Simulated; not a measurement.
Q: Charge is removed step by step from the 3d level of neutral selenium, starting from [Ar] 3d10 4s2 4p4. Method: non-relativistic Kohn-Sham, PBEsol, spin-unpolarised, spherical densities, point nucleus; computed with a radial shooting solver on a logarithmic mesh with Libxc functionals. At the starting occupation the eigenvalue is -54.463 eV. Estimate the energy to remove one whole electron from this level, the eigenvalue at the end, and how far E(n) bends from a straight line.

A: Delta-SCF 65.517 eV; final eigenvalue -77.143 eV; the deviation from the straight line is -2.838 eV at 0.5 electron removed, the largest on the grid computed. Slater's transition state (half an electron removed) gives 65.375 eV. Integrating minus the eigenvalue over the occupation (Janak's theorem) gives 65.517 eV. The mean slope of the eigenvalue, de/dn, is 22.7 eV per electron.

Cost: 5 timed runs behind this needed 0.07 to 0.08 s of wall time each (median 0.07 s), on one thread (processor not recorded).
